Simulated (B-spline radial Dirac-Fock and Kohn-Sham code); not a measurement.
**Successive ionisation energies of fermium: Dirac-Fock against NIST**

Level of theory: Dirac-Fock ΔSCF + Breit + QED; a radial B-spline solver. Each value is the difference of the configuration-average energies of two neighbouring ions in their tabulated ground configurations. The model has no electron correlation. NIST's values refer to the lowest levels; many for high charge states are themselves semi-empirical or theoretical. Where a p, d or f shell is open in either ion the computed value averages over both j values and all terms, while the table refers to the lowest levels; that difference holds spin-orbit splitting (largest in heavy or highly charged ions), term energies where several electrons share open shells, and correlation, and it can reach 10 % or more.

```tsv
ion	configuration	computed (eV)	NIST (eV)	kind	NIST − computed (eV)
Fm⁹²⁺	[He] 2s2 2p4	33371.3	31300 ± 400	theoretical	-2071.26
Fm⁹³⁺	[He] 2s2 2p3	33897.4	31800 ± 400	theoretical	-2097.38
Fm⁹⁴⁺	[He] 2s2 2p2	34427.6	38400 ± 400	theoretical	+3972.44
Fm⁹⁵⁺	[He] 2s2 2p1	34961.8	39100 ± 400	theoretical	+4138.19
Fm⁹⁶⁺	[He] 2s2	39950.6	40000 ± 400	theoretical	+49.43
Fm⁹⁷⁺	[He] 2s1	40481.2	40482.2 ± 1.1	theoretical	+1.04
Fm⁹⁸⁺	1s2	158158.3	158171 ± 6	theoretical	+12.65
Fm⁹⁹⁺	1s1	160802.6	160808 ± 6	theoretical	+5.40
```

**Question.** Where in this range is the largest relative jump, and why?

**Answer.** From Fm⁹⁷⁺ (40481.2 eV) to Fm⁹⁸⁺ (158158.3 eV), a factor of 3.91. The configuration goes from [He] 2s1 to 1s2, so the next electron comes out of a deeper subshell.
